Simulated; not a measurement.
Ds, configuration [Rn] 5f14 6d9 7s1 (a chosen configuration; the ground configuration is not known). Calculated with a radial shooting solver on a logarithmic mesh with Libxc functionals: scalar-relativistic Kohn-Sham, PBE, spin-unpolarised, spherical densities, point nucleus.

Normalised radial functions P(r) = r R(r), r in bohr:

r,5p,6d
0.001004,0.0127,0.0000
0.001371,0.0204,0.0001
0.001873,0.0325,0.0001
0.002559,0.0516,0.0003
0.003496,0.0810,0.0006
0.004776,0.1252,0.0013
0.006524,0.1890,0.0028
0.008913,0.2751,0.0060
0.01218,0.3787,0.0127
0.01664,0.4779,0.0258
0.02273,0.5223,0.0497
0.03105,0.4317,0.0882
0.04242,0.1341,0.1395
0.05795,-0.3308,0.1842
0.07917,-0.6890,0.1775
0.1082,-0.5070,0.0679
0.1478,0.3075,-0.1289
0.2019,0.9811,-0.2579
0.2758,0.4753,-0.1223
0.3798,-0.9580,0.2296
0.5188,-1.6591,0.3774
0.7088,-1.1364,0.0642
0.9683,-0.3902,-0.4602
1.323,-0.0653,-0.7758
1.807,-0.0047,-0.7496
2.469,-0.0001,-0.5299
3.373,0.0000,-0.2925
4.608,0.0000,-0.1259
6.295,0.0000,-0.0401
8.6,0.0000,-0.0083

5p: eigenvalue -446.98 eV, 3 radial nodes at r = 0.0467, 0.133, 0.309 bohr, <r> = 0.542 bohr, 90 % of the charge inside 0.767 bohr. 6d: eigenvalue -5.681 eV, 3 radial nodes at r = 0.121, 0.310, 0.737 bohr, <r> = 1.94 bohr, 90 % of the charge inside 3.03 bohr.

Cost: the run behind this took 0.3 s of wall time on one thread (processor not recorded).
